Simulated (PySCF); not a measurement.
NMR problem set

Averaged over atoms made equivalent by symmetry, fast rotation or ring inversion, gas phase, relativity neglected, single conformer. Shielding tensors at PBE0/pcSseg-1 (GIAO); coordinates at the GFN2-xTB level; PySCF 2.14.0 with density-fitted response routines.

δ = σ(ref) − σ, references computed at the same level: ¹H (σ = 31.72 ppm), ¹³C (σ = 186.93 ppm) against TMS. Splittings of carbon signals by F and P are missing where no couplings were computed. Where no couplings were computed, multiplicities follow the n + 1 count of equivalent neighbours, and m marks all less simple cases (inequivalent or close neighbours, rings, F or P nearby). Shifts are as computed. Against solution values, carbons near 30 ppm lie about +3 ppm off and those near 130 ppm about +5 ppm; carbons on Cl a further +6 ppm (rms about the fit 2.1 ppm; single classes can miss by 10 ppm). Of 1328 compounds with measured shifts, 309 miss one by over three times the rms of a fit or turn the order of signals round; such compounds aren't used in these exercises. Signals without a measured value on file couldn't be tested in this way; 1H shifts scatter by 0.2 ppm about their fit, and single ones miss by 0.5 ppm. Carbons bonded to Cl come out too deshielded.

(1) C₆H₅ClO. ¹H NMR (600 MHz, computed): δ 9.69 (s, 1H), 6.43 (m, 1H), 6.37 (m, 1H), 4.22 (s, 2H). ¹³C{¹H} NMR (computed): δ 180.6 (CH), 144.8 (CH2), 135.8 (C), 98.8 (C), 96.8 (C), 54.8 (CH2). Give a structure.

(2) C₇H₄F₂. ¹H NMR (500 MHz, computed): δ 7.92 (m, 2H), 7.92 (m, 2H). ¹³C{¹H} NMR (computed): δ 139.5 (CH), 138.7 (C), 121.6 (CH), 109.2 (C). What is it?

Answers

(1) `InChI=1S/C6H5ClO/c1-6(5-7)3-2-4-8/h4H,1,5H2`. The formula gives 4 degrees of unsaturation (no ring in the answer). 6 carbon signals for 6 carbons: no two carbons are equivalent. Carbon types of the structure: 3 × C, 1 × CH, 2 × CH2, which accounts for all hydrogens. δC 180.6: aldehyde carbonyl carbon; low-lying n→π* states of the double bond to the heteroatom give a large paramagnetic term (-244 ppm). δC 144.8: terminal =CH2 carbon; as expected for a trigonal carbon in a double bond. δC 98.8, 96.8: alkyne carbon; sp carbons lie upfield of alkene carbons because the cylindrical π system leaves one tensor component strongly shielded. δH 9.69: hydrogen on an aldehyde carbonyl carbon; the formyl region, downfield of aromatic protons.

The data come from this structure; uniqueness wasn't tested.

(2) `InChI=1S/C7H4F2/c8-7(9)5-3-1-2-4-6(5)7/h1-4H`. The formula gives 5 degrees of unsaturation (2 rings in the answer). 4 carbon signals for 7 carbons: some carbons are equivalent by symmetry or fast rotation. Carbon types of the structure: 3 × C, 4 × CH, which accounts for all hydrogens. δC 139.5, 121.6: aromatic CH. δC 138.7: substituted aromatic carbon. δC 109.2: three-membered-ring carbon; 2 electronegative neighbours deshield it. δH 7.92, 7.92: hydrogen on an aromatic CH; it sits in the deshielding region of the aromatic ring current.

The data come from this structure; uniqueness wasn't tested.

Cost: of two timed runs behind this (PBE0/pcSseg-1 NMR shielding; inputs of 13 atoms), the shorter took 20 s of wall time and the longer 22 s, on one thread of Arm Neoverse V2 or Intel Xeon Platinum 8488C. The hosts were shared with other jobs, which can slow a run.
